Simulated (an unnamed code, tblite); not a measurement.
Species of one formula, C$_{6}$H$_{16}$N$_{6}$NiS$_{2}$ (triplet), each relaxed with PBE-D4/def2-SVP in the unnamed code.

The xTB rows come from tblite. B3LYP takes the VWN-RPA correlation. Correlated methods freeze 27 core orbitals; core or outer-core shells of Ni are correlated, in sets that lack core-valence functions. Single mean-field runs in def2-TZVP are fitted with def2-universal-jkfit.

Run but left out: HF/STO-3G (A: ⟨S²⟩ 3.02, where a pure state has 2.00).

Other spin states weren't relaxed.

A: trans-Ni(NCS)2(en)2 (C6H16N6NiS2)

```
atom   x (Å)   y (Å)   z (Å)
  C1   2.525  -0.791  -1.010
  C2  -2.542   1.214   0.278
  C3  -1.988  -2.180  -0.298
  C4  -1.410  -1.865  -1.676
  C5   1.383   2.416   0.721
  C6   2.024   1.395   1.659
  N7   1.582  -1.329  -0.488
  N8  -1.569   1.049   0.968
  N9  -0.978  -1.876   0.730
 N10  -0.986  -0.456  -1.707
 N11   0.927   1.727  -0.497
 N12   1.049   0.329   1.949
Ni13   0.004  -0.085   0.146
 S14   3.745   0.047  -1.690
 S15  -3.805   1.362  -0.740
 H16  -0.222  -2.575   0.725
 H17  -1.402  -1.851   1.665
 H18  -2.336  -3.237  -0.268
 H19  -2.872  -1.532  -0.118
 H20  -0.511  -2.490  -1.857
 H21  -2.161  -2.108  -2.460
 H22  -1.816   0.163  -1.792
 H23  -0.371  -0.282  -2.511
 H24   1.740   1.511  -1.108
 H25   0.278   2.322  -1.026
 H26   2.107   3.234   0.511
 H27   0.492   2.864   1.208
 H28   2.899   0.936   1.153
 H29   2.396   1.906   2.576
 H30   0.310   0.665   2.583
 H31   1.510  -0.483   2.376
```

B: cis-Ni(NCS)2(en)2 (C₆H₁₆N₆NiS₂)

```xyz
31

C    -1.664    1.877   -2.061
C     2.732    0.328   -1.729
C    -2.713   -0.365    0.183
C    -2.179   -1.548   -0.629
C     1.826    0.819    1.881
C     2.251   -0.588    1.456
N    -0.741    1.944   -1.291
N     1.622   -0.125   -1.831
N    -1.600    0.321    0.876
N    -1.134   -1.051   -1.527
N     1.370    1.539    0.689
N     1.147   -1.258    0.733
Ni    0.130    0.268   -0.460
S    -2.926    1.656   -3.066
S     4.201    0.977   -1.460
H    -1.480   -0.040    1.832
H    -1.798    1.327    0.949
H    -3.510   -0.703    0.881
H    -3.175    0.354   -0.525
H    -1.734   -2.312    0.046
H    -3.026   -2.039   -1.159
H    -1.556   -0.483   -2.286
H    -0.590   -1.797   -1.977
H     2.179    1.769    0.081
H     0.894    2.424    0.901
H     2.675    1.315    2.405
H     0.985    0.766    2.608
H     3.110   -0.489    0.759
H     2.602   -1.169    2.336
H     0.576   -1.826    1.373
H     1.527   -1.888    0.016
```

Problem. Estimate which lies lowest at each level, and how far above it the others are (kcal/mol).

Solution. 
```
              level    A     B
           GFN1-xTB  0.0   3.8
           GFN2-xTB  0.0   4.6
        HF/def2-SVP  0.0  12.3
    PBE-D4/def2-SVP  0.0  12.0
   PBE-D4/def2-TZVP  0.0  11.7
r2SCAN-D4/def2-TZVP  0.0  12.0
 B3LYP-D4/def2-TZVP  0.0  11.8
   PBE0-D4/def2-SVP  0.0  12.2
  PBE0-D4/def2-TZVP  0.0  11.9
   RPA@PBE/def2-SVP  0.0  12.6
       MP2/def2-SVP  0.0  12.7
```
Point groups (tolerance 0.1 Å): A C2, B C2. A and B have the same bonds, so they are conformers or stereoisomers.

Cost (inputs of 31 atoms, on AMD EPYC 7R13): PBE-D4/def2-SVP single point in the unnamed code (2 runs), 7 to 8 s each on one NVIDIA H100 GPU, with 2 threads; PBE-D4/def2-TZVP single point in the unnamed code (2 runs), 9.5 to 11 s each on one NVIDIA H100 GPU, with 2 threads; PBE0-D4/def2-TZVP single point in the unnamed code (2 runs), 10 to 11 s each on one NVIDIA H100 GPU, with 2 threads; PBE0-D4/def2-SVP single point in the unnamed code (2 runs), 9.5 to 13 s each on one NVIDIA H100 GPU, with 2 threads; r2SCAN-D4/def2-TZVP single point in the unnamed code (2 runs), 9.5 to 15 s each on one NVIDIA H100 GPU, with 2 threads. The hosts and some GPUs were shared, and the unnamed code was a development build.
